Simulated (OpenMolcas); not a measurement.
Lines of Yb V: computed and rescaled rates

| Quantity | Value |
| --- | --- |
| Program | OpenMolcas |
| Method | SS-CASPT2, IPEA 0.25 Eh, imaginary shift 0.1 Eh (closed shells correlated: 5s 5p) |
| Basis | ANO-RCC-VQZP [9s8p6d4f3g2h] |
| Scalar Hamiltonian | DKH2, point nucleus |
| Active space | 12 electrons in 7 orbitals (4f) |
| State averaging | 2S+1 = 3 even, 21 roots; 2S+1 = 1 even, 28 roots (27 in the spin-orbit step) |
| Spin-orbit coupling | state interaction with AMFI integrals over the reference wave functions, term energies averaged over their components |

Rates come from the transition moments of the reference wave functions (E1 and E2 in the length form). At fixed line strength A goes as λ^-3 for E1 and M1 and as λ^-5 for E2, so a rate at the computed wavelength can be rescaled to the measured one. Measured vacuum wavelengths follow from level energies in the list in Tchang-Brillet, Wyart, Meftah and Ait Mammar, Atoms 6, 52 (2018). Branching counts decays inside the model space alone, at computed energies, and the table is only a selection of the E2 and M1 lines, drawn from those between levels with measured partners.

```json
{"Upper": "4f12 1G4 [55 %]", "Lower": "4f12 3H5", "Type": "M1", "λ computed (nm)": "666", "λ measured (nm)": "684.3", "Miss in energy %": "+2.7", "A computed (s-1)": "3.83e+01", "A rescaled (s-1)": "", "Branching %": "74.7"}
{"Upper": "4f12 3P2 [64 %]", "Lower": "4f12 3F3", "Type": "M1", "λ computed (nm)": "334.9", "λ measured (nm)": "373.9", "Miss in energy %": "+11.6", "A computed (s-1)": "2.92e+01", "A rescaled (s-1)": "", "Branching %": "56.7"}
{"Upper": "4f12 3H5", "Lower": "4f12 3H6", "Type": "M1", "λ computed (nm)": "1027", "λ measured (nm)": "1044", "Miss in energy %": "+1.6", "A computed (s-1)": "2.44e+01", "A rescaled (s-1)": "2.32e+01", "Branching %": "99.7"}
{"Upper": "4f12 1I6", "Lower": "4f12 3H6", "Type": "M1", "λ computed (nm)": "234.8", "λ measured (nm)": "256.2", "Miss in energy %": "+9.1", "A computed (s-1)": "1.98e+01", "A rescaled (s-1)": "", "Branching %": "75.0"}
{"Upper": "4f12 3F3", "Lower": "4f12 3F4 [61 %]", "Type": "M1", "λ computed (nm)": "947.6", "λ measured (nm)": "974.6", "Miss in energy %": "+2.9", "A computed (s-1)": "1.86e+01", "A rescaled (s-1)": "1.71e+01", "Branching %": "99.6"}
{"Upper": "4f12 1G4 [55 %]", "Lower": "4f12 3H4 [57 %]", "Type": "M1", "λ computed (nm)": "1002", "λ measured (nm)": "1022", "Miss in energy %": "+2.0", "A computed (s-1)": "9.39e+00", "A rescaled (s-1)": "", "Branching %": "18.3"}
{"Upper": "4f12 3H4 [57 %]", "Lower": "4f12 3F4 [61 %]", "Type": "M1", "λ computed (nm)": "1194", "λ measured (nm)": "1206", "Miss in energy %": "+1.0", "A computed (s-1)": "7.04e+00", "A rescaled (s-1)": "", "Branching %": "74.8"}
{"Upper": "4f12 3P1", "Lower": "4f12 3F2", "Type": "M1", "λ computed (nm)": "365.9", "λ measured (nm)": "413.2", "Miss in energy %": "+12.9", "A computed (s-1)": "6.70e+00", "A rescaled (s-1)": "", "Branching %": "38.9"}
{"Upper": "4f12 1I6", "Lower": "4f12 3H5", "Type": "M1", "λ computed (nm)": "304.4", "λ measured (nm)": "339.5", "Miss in energy %": "+11.5", "A computed (s-1)": "6.53e+00", "A rescaled (s-1)": "", "Branching %": "24.8"}
{"Upper": "4f12 1G4 [55 %]", "Lower": "4f12 3F4 [61 %]", "Type": "M1", "λ computed (nm)": "544.6", "λ measured (nm)": "553.1", "Miss in energy %": "+1.5", "A computed (s-1)": "2.61e+00", "A rescaled (s-1)": "", "Branching %": "5.1"}
{"Upper": "4f12 3H4 [57 %]", "Lower": "4f12 3H5", "Type": "M1", "λ computed (nm)": "1987", "λ measured (nm)": "2072", "Miss in energy %": "+4.3", "A computed (s-1)": "2.36e+00", "A rescaled (s-1)": "2.08e+00", "Branching %": "25.1"}
{"Upper": "4f12 1G4 [55 %]", "Lower": "4f12 3F3", "Type": "M1", "λ computed (nm)": "1281", "λ measured (nm)": "1279", "Miss in energy %": "-0.2", "A computed (s-1)": "9.68e-01", "A rescaled (s-1)": "", "Branching %": "1.9"}
{"Upper": "4f12 3P0", "Lower": "4f12 3F2", "Type": "E2", "λ computed (nm)": "346", "λ measured (nm)": "436.4", "Miss in energy %": "+26.1", "A computed (s-1)": "4.07e-01", "A rescaled (s-1)": "1.28e-01", "Branching %": "66.2"}
{"Upper": "4f12 3P1", "Lower": "4f12 3F3", "Type": "E2", "λ computed (nm)": "354.1", "λ measured (nm)": "404.7", "Miss in energy %": "+14.3", "A computed (s-1)": "2.45e-01", "A rescaled (s-1)": "1.26e-01", "Branching %": "1.4"}
{"Upper": "4f12 3F2", "Lower": "4f12 3F3", "Type": "M1", "λ computed (nm)": "11000", "λ measured (nm)": "19800", "Miss in energy %": "+80.0", "A computed (s-1)": "2.15e-02", "A rescaled (s-1)": "3.69e-03", "Branching %": "96.4"}
{"Upper": "4f12 3F2", "Lower": "4f12 3F4 [61 %]", "Type": "E2", "λ computed (nm)": "872.4", "λ measured (nm)": "928.9", "Miss in energy %": "+6.5", "A computed (s-1)": "8.08e-04", "A rescaled (s-1)": "5.90e-04", "Branching %": "3.6"}
{"Upper": "4f12 3F4 [61 %]", "Lower": "4f12 3H6", "Type": "E2", "λ computed (nm)": "1565", "λ measured (nm)": "1636", "Miss in energy %": "+4.5", "A computed (s-1)": "4.41e-05", "A rescaled (s-1)": "3.53e-05", "Branching %": "100.0"}
```

Spin-changing lines and M1 lines between different terms are not rescaled, since their strength hangs on the term gaps too.

The largest correction is for 4f12 3F2 → 4f12 3F3 (M1): 2.15e-02 × (11000 / 19800)^3 = 3.69e-03 s-1, a factor of 0.171.

The computed rate and branching of 4f12 3F4 [61 %] → 4f12 3H6 give the upper level a radiative lifetime of 1.000 / 4.41e-05 s-1 = 2.27e+04 s, counting decays inside the model space alone. The rescaled rate gives about 2.8e+04 s.

For one more line the measured list puts the level computed as upper below the other, so the measured gap is negative; if the levels are paired rightly, there is no emission in this direction.

```json
{"Upper": "4f12 3P0", "Lower": "4f12 3P1", "Type": "M1", "Gap computed (cm-1)": "1565", "Gap measured (cm-1)": "-1289", "Miss (cm-1)": "+2854", "A computed (s-1)": "2.08e-01"}
```

The computed order of these levels differs from the measured one, and where term gaps are wrong the rates of spin-changing lines can be off by large factors.

A closer look at single computed levels and their measured partners. Energies are in eV, and the miss is computed minus measured.

```json
{"Level": "4f12 3F3", "Measured": "2.0299", "Computed": "2.101", "Miss": "+0.071", "Term weight %": "100", "Paired by": "name (listed term from a fit)", "Pair": "firm"}
{"Level": "4f12 3F2", "Measured": "2.0925", "Computed": "2.213", "Miss": "+0.121", "Term weight %": "79", "Paired by": "name (listed term from a fit)", "Pair": "firm"}
{"Level": "4f12 3P1", "Measured": "5.0934", "Computed": "5.602", "Miss": "+0.509", "Term weight %": "100", "Paired by": "name (listed term from a fit)", "Pair": "firm"}
{"Level": "4f12 3P0", "Measured": "4.9335", "Computed": "5.796", "Miss": "+0.862", "Term weight %": "100", "Paired by": "name (listed term from a fit)", "Pair": "firm"}
```

"Name" means that the configuration has one term of that name, and list and calculation one level of it with that J. These measured values were read from a digital text, not a scan. As paired, the computed order differs from the listed one for the levels of 4f12 3P. The spin-orbit step lacks a higher 1S term of 4f12, which would mix with 4f12 3P0 and lower it. The pairing is firm, so the calculation misses by these amounts.

These are rates of the free ion; in crystals, glasses and complexes forced electric-dipole and non-radiative decay shorten such lifetimes by orders of magnitude. No measured rate stands beside these. Rescaling mends the energy factor alone: line strengths can still be far off where a level mixes with configurations outside the active space, and weak or spin-changing lines hang on small mixing coefficients that depend on the term gaps too, so rescaling need not improve them.

CASPT2 breaks the degeneracy within a term, and the mean is taken; among the terms shown or strongly mixed into the levels shown the widest spread is 1100 cm-1 (4f12 1I). Some high roots are left out of the spin-orbit mixing, which shifts the levels that they would mix with. Some firmly paired levels miss their measured energy by over 15 % even with CASPT2. Computed and measured levels are paired by configuration, term and J, however far they differ. A level stays unpaired where the measured list used here lacks it, where its name finds no single partner or where under 55 % of it is one term. A level without a partner can miss by more than the paired ones, and the real levels can be mixed otherwise than the computed ones. Only configurations of the active space appear.

The term weight is that of the spin-free term in the level, not the purity of its configuration. A share in square brackets marks a mixed level and gives the weight of the term that names it.

Time and hardware: the OpenMolcas run behind this took 64 s on one thread (processor not recorded). Launch command: `OMP_NUM_THREADS=1 MOLCAS_MEM=2252 MOLCAS_PROJECT=a pymolcas a.inp > a.log`.
